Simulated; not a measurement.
Reactions of `[SiH3][O][AlH][Br]`.

Program: an electronic-structure code. Geometries: PBE0-D4/def2-TZVP. ΔE: electronic, gas phase. CCSD(T)/CBS adds triple-zeta CCSD(T) − MP2 to the extrapolated MP2 energy (def2 sets, frozen cores). This one scheme is used for every species, atoms too. Double bonds are as drawn, so ΔE can hold a change between cis and trans. Open shells (•) are unrestricted, without spin–orbit coupling. Spin–orbit coupling would lower the free atoms: a little for Al, O, Si; clearly for Br. Bonds to Br are less sure, by a few kJ/mol each and by 10 to 20 or more in all where they break to atoms, as the def2 sets lack core-valence functions. Scalar relativity is left out up to krypton. Each species was taken in one conformer, which may not be the lowest.

Q: Order these by ΔE at CCSD(T)/CBS, lowest first. (An estimate is asked.)
A. `[SiH3][O][AlH][Br]` + `CC/C=C\Br` → `C[CH2][AlH][Br]` + `[SiH3]O/C=C\Br`
B. `[SiH3][O][AlH][Br]` + CH₃NH₂ → `C[NH][AlH][O][SiH3]` + HBr
C. `[SiH3][O][AlH][Br]` + H₂S → `[SH][AlH][Br]` + `O[SiH3]`
D. `[SiH3][O][AlH][Br]` + `O[SiH3]` → `[SiH3][O][AlH][O][SiH3]` + HBr
E. `[SiH3][O][AlH][Br]` + CH₃OH → `C[O][AlH][Br]` + `O[SiH3]`
F. `[SiH3][O][AlH][Br]` + H–F → `[F][AlH][Br]` + `O[SiH3]`
G. `[SiH3][O][AlH][Br]` + `SC1[SiH2]S1` → `[SH][AlH][Br]` + `[SiH3]OC1[SiH2]S1`
H. `[SiH3][O][AlH][Br]` → Al• + Br• + 4 H• + O• + Si•

A: F (-18.7 kJ/mol), D (+2.2 kJ/mol), E (+23.9 kJ/mol), C (+46.7 kJ/mol), B (+72.8 kJ/mol), G (+93.9 kJ/mol), A (+219.3 kJ/mol), H (+2622.6 kJ/mol).

Largest T1 diagnostic: 0.018, for Al•.

Wall-clock times of runs on species here (2 to 13 atoms): PBE0-D4/def2-TZVP relaxation (17 runs), 0.6 s to 3 min each; PBE0-D4/def2-TZVP vibrational analysis (14 runs), 1.2 s to 3 min each. They ran on 2 to 4 threads of various AMD EPYC, Arm Neoverse and Intel Xeon processors (where recorded). Some hosts were shared with other jobs. The program was a development build.
